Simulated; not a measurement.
Reactions of C2H10GeSi, SMILES `C[SiH2][GeH2][CH3]`.

Program: an electronic-structure code. Geometries: PBE0-D4/def2-TZVP. ΔE: electronic, gas phase. CCSD(T)/CBS is the MP2 limit (def2-TZVPP, def2-QZVPP) plus CCSD(T) − MP2 in def2-TZVPP, frozen cores. This one scheme is used for every species, atoms too. DFT in def2-TZVPP. No spin–orbit coupling; open shells (•) take unrestricted orbitals. Spin–orbit coupling would lower the free atoms: a little for C, Si; clearly for Ge. For As, Ge outer-core shells are correlated without core-valence functions, so the limit isn't a true one: a few kJ/mol of doubt a bond, and 10 to 20 or more in all where bonds break to atoms. Scalar relativity is left out up to krypton. Each species was taken in one conformer, which may not be the lowest.

| reaction | ωB97M-V (kJ/mol) | B2PLYP (kJ/mol) | CCSD/CBS(def2) (kJ/mol) | CCSD(T)/CBS(def2) (kJ/mol) |
| --- | --- | --- | --- | --- |
| `C[SiH2][GeH2][CH3]` + H–F → `[CH3][GeH2][F]` + `C[SiH3]` | -57 | -63 | -49 | -46 |
| `C[SiH2][GeH2][CH3]` → `C[SiH3]` + `[CH3][GeH]` | 169 | 165 | 173 | 178 |
| `C[SiH2][GeH2][CH3]` + `O[AsH2]` → `C[SiH2][AsH]O` + `[CH3][GeH3]` | -15 | -14 | -13 | -13 |
| `C[SiH2][GeH2][CH3]` + PH₃ → `C[SiH2][GeH2][PH2]` + CH₄ | -47 | -48 | -46 | -48 |
| `C[SiH2][GeH2][CH3]` + NH₃ → `C[SiH2]N` + `[CH3][GeH3]` | -36 | -37 | -33 | -30 |
| `C[SiH2][GeH2][CH3]` → `[CH3][GeH2]`• + `C[SiH2]`• | 321 | 305 | 322 | 329 |
| `C[SiH2][GeH2][CH3]` → 2 C• + Ge• + 10 H• + Si• | 4666 | 4614 | 4638 | 4681 |
| `C[SiH2][GeH2][CH3]` + `CCB(F)F` → `CC(C)B(F)F` + `C[SiH2][GeH3]` | 30 | 33 | 32 | 32 |
| `C[SiH2][GeH2][CH3]` + H₂ → `C[SiH2][GeH3]` + CH₄ | -43 | -47 | -44 | -40 |
| `C[SiH2][GeH2][CH3]` → `[CH3][GeH3]` + `C[SiH]` | 241 | 240 | 245 | 249 |

Largest T1 diagnostic: 0.013, for PH₃.

Wall times of runs on species here (2 to 14 atoms): PBE0-D4/def2-TZVPP single point (20 runs), 0.05 to 17 s each on 2 to 4 threads, plus one NVIDIA H100 GPU for one of the runs; PBE0-D4/def2-TZVP vibrational analysis (17 runs), 0.15 s to 2.8 min each on 2 to 4 threads. They ran on various AMD EPYC and Arm Neoverse processors (where recorded). Some hosts and some GPUs were shared, so the times are rough. The program was a development build.
